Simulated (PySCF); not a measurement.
Singlet and triplet states: B-XY, Y = silyl. All species are isolated molecules in the gas phase. One relaxed conformer stands for each species; it need not be the lowest. Strings in code marks are SMILES.

The numbers are results of PBE-D3(BJ)/def2-TZVPD // PBE0-D3(BJ)/def2-TZVPD (PySCF), not measurements. Each species is an anion of charge −1. An occupied level above zero means that the electron is not bound at this level of theory, as is common for anions with PBE, and is held only by the finite basis: such a value depends on the basis and is not a detachment energy.

| species | highest occupied spin orbital (eV) |
|---|---|
| X = cyano, multiplicity 3 (`N#C[B-][SiH3]`) | ___ |
| X = ethynyl, multiplicity 3 (`C#C[B-][SiH3]`) | 1.18 |
| X = mercapto, multiplicity 1 (`[SiH3][B-]S`) | 0.96 |
| X = H, multiplicity 3 (`[BH-][SiH3]`) | 1.60 |

Q: Complete the blanks.

A: 
- X = cyano, multiplicity 3 (`N#C[B-][SiH3]`), highest occupied spin orbital (eV): 0.61
